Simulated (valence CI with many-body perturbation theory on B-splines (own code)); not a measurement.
## Sensitivity of CI+MBPT for Hs XXXVI

Calculated by valence CI with perturbative core correlation (CI+MBPT): five valence electrons over a frozen Dirac-Fock core [Xe] 4f14, radial functions for each j: 6 s, 6 p, 5 d, 5 f, 1 g, with the one-electron correlation potential Σ1, the two-electron term Σ2, the three-electron term Σ3, Breit, model QED; selected CI, second order for the rest, scaled by the run's own slope (own B-spline code, finite nucleus).

The last digits are not significant, and no measured levels were compared; by estimate large intervals hold to a few tenths of a per cent, small ones and those within an open d or f shell to about a per cent. Only levels of the ground parity were solved; by the run's estimate the other parity begins above the list, which can be wrong where configurations are misplaced.

The reference run has the lowest level (5d3/2^4 5d5/2) J=5/2 and an ionisation energy of 1180.93 eV. Its largest variational space holds 9998 state functions.

Levels are named by their leading jj configuration (3d3/2^4 stands for four electrons in 3d with j = 3/2), which in mixed levels can hold well under half, so a name can repeat and another be missing. Letters in brackets count levels of one name in rising energy.

Changed runs:
A. scale of Σ1 1 → 0.9
B. selection threshold (hartree) 2e-08 → 1e-06
C. QED terms on → off
D. box radius (bohr) 5.2347 → 0.57 (bad on purpose)

Excitation energies of the reference run in cm⁻¹, and shifts in cm⁻¹:

| Level | Reference | A | B | C |
| --- | --- | --- | --- | --- |
| (5d3/2^3 5d5/2^2) J=5/2 [a] | 217796 | -199 | +6.1 | -548 |
| (5d3/2^3 5d5/2^2) J=7/2 [a] | 246018 | -198 | -26 | -544 |
| (5d3/2^3 5d5/2^2) J=3/2 [a] | 249823 | -198 | -0.5 | -545 |
| (5d3/2^3 5d5/2^2) J=11/2 | 253307 | -199 | +19 | -544 |
| (5d3/2^3 5d5/2^2) J=9/2 | 263912 | -200 | -24 | -547 |
| (5d3/2^3 5d5/2^2) J=5/2 [b] | 272186 | -201 | +11 | -551 |
| (5d3/2^3 5d5/2^2) J=1/2 | 281536 | -204 | +78 | -560 |
| (5d3/2^3 5d5/2^2) J=7/2 [b] | 282225 | -200 | -26 | -547 |
| (5d3/2^3 5d5/2^2) J=3/2 [b] | 325363 | -204 | +3.7 | -563 |
| (5d3/2^2 5d5/2^3) J=5/2 [a] | 461036 | -395 | +15 | -1088 |
| (5d3/2^2 5d5/2^3) J=7/2 [a] | 483322 | -397 | -26 | -1093 |
| (5d3/2^2 5d5/2^3) J=11/2 | 488102 | -398 | +39 | -1092 |
| Ionisation energy (eV) | 1180.93 | -0.23 | -0.0027 | -0.04 |

Run D: It gave no result. The program said: "index 3 is out of bounds for axis 0 with size 3".

Cost: 5 timed runs behind this (1 unconverged or failed) lasted 0.7 s to 2.4 min of wall time each (median 2.1 min), on one thread of Arm Neoverse N1. The hosts were shared, so the times are rough.
